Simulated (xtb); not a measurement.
xtb input (GFN-FF):

```bash
xtb mol.xyz --gfnff --opt tight --chrg 0 --uhf 0
```
mol.xyz:
```
4

C     -0.99068060     0.19143410    -0.16200049
S      0.56573450    -0.10931967     0.09251142
H     -1.32804142     1.00501434    -0.80207335
H     -1.77962703    -0.40450423     0.29389360
```

End of the output:

```
         :::::::::::::::::::::::::::::::::::::::::::::::::::::
         ::                     SUMMARY                     ::
         :::::::::::::::::::::::::::::::::::::::::::::::::::::
         :: total energy              -0.557320507757 Eh    ::
         :: gradient norm              0.000173742179 Eh/a0 ::
         ::.................................................::
         :: bond energy               -0.581088313185 Eh    ::
         :: angle energy               0.000013387733 Eh    ::
         :: torsion energy             0.000000000000 Eh    ::
         :: repulsion energy           0.028188651989 Eh    ::
         :: electrostat energy        -0.003505716286 Eh    ::
         :: dispersion energy         -0.000928518007 Eh    ::
         :: HB energy                  0.000000000000 Eh    ::
         :: XB energy                  0.000000000000 Eh    ::
         :: bonded atm energy          0.000000000000 Eh    ::
         :: external energy            0.000000000000 Eh    ::
         :: add. restraining           0.000000000000 Eh    ::
         :: total charge               0.000000000000 e     ::
         :::::::::::::::::::::::::::::::::::::::::::::::::::::

           -------------------------------------------------
          |                Property Printout                |
           -------------------------------------------------

molecular dipole:
                 x           y           z       tot (Debye)
 q only:       -0.367       0.071      -0.060       0.963
           -------------------------------------------------
          |                Geometry Summary                 |
           -------------------------------------------------

      molecular mass/u    :       46.0914048
   center of mass at/Å    :        0.0358656      -0.0069305       0.0058649
  moments of inertia/u·Å² :        0.1710119E+01   0.2709558E+02   0.2880570E+02
rotational constants/cm⁻¹ :        0.9857576E+01   0.6221542E+00   0.5852186E+00

 * 3 selected distances

     #   Z          #   Z                                           value/Å
     1   6 C        2  16 S                                       1.5729344 (max)
     1   6 C        3   1 H                                       1.0683407 (min)
     1   6 C        4   1 H                                       1.0683407

 * 2 distinct bonds (by element types)

   Z      Z             #   av. dist./Å        max./Å        min./Å
   1 H    6 C           2     1.0683407     1.0683407     1.0683407
   6 C   16 S           1     1.5729344     1.5729344     1.5729344

optimized geometry written to: xtbopt.xyz

           -------------------------------------------------
          | TOTAL ENERGY               -0.557320507757 Eh   |
          | GRADIENT NORM               0.000173742179 Eh/α |
           -------------------------------------------------
########################################################################
[WARNING] Runtime exception occurred
-1- gfnff_setup: Could not read topology file.
########################################################################

------------------------------------------------------------------------
------------------------------------------------------------------------
 total:
Note: The following floating-point exceptions are signalling: IEEE_UNDERFLOW_FLAG IEEE_DENORMAL
normal termination of xtb
 SCF:
 ANC optimizer:
```
